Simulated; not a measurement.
Calculated with an electronic-structure code (gas phase, PBE0-D4/def2-TZVP geometries, no zero-point term in ΔE). CCSD(T)/CBS adds triple-zeta CCSD(T) − MP2 to the extrapolated MP2 energy (def2 sets, frozen cores). This one scheme is used for every species. DFT in def2-TZVPP. One conformer a species, not always the lowest.

Consider the cleavage of the Si–Si bond: `F[C@H]1O[Si@H]1[SiH3]` + `COCS` → `COCS[SiH3]` + `FC1O[SiH2]1`.

CCSD(T)/CBS gives -12.3 kcal/mol.

Task: Another level gave -11.0 kcal/mol. Which?
A. r2SCAN/def2-TZVPP
B. PBE0/def2-TZVPP
C. ωB97M-V/def2-TZVPP
D. MP2/def2-TZVPP

Result: A. r2SCAN -11.0, ωB97M-V -12.9, MP2/def2-TZVPP -14.2, PBE0 -9.6 kcal/mol.

Largest T1 diagnostic among the species: 0.016.

From PBE to PBE0 (25 % exact exchange), in def2-TZVPP and without D4, ΔE moves by −1.2 kcal/mol. The D4 term adds −1.1 kcal/mol with B3LYP and −0.6 kcal/mol with PBE0; it sums over pairs of atoms, weighted by their polarisabilities, and B3LYP, whose exchange is more repulsive, gets the larger term.

B3LYP here is the variant with VWN-RPA as its local correlation; programs differ in this.

CCSD(T)/CBS has its own doubt, a few kJ/mol and more with outer-core shells, so smaller differences from it don't rank the levels.

Wall-clock times of runs on species here: CCSD(T)/def2-TZVPP single point (4 runs), 7 s to 3.1 min each. They ran on 2 to 4 threads of various AMD EPYC and Arm Neoverse processors, plus one NVIDIA H100 GPU for one of the runs. Shared hosts and GPUs; development build.
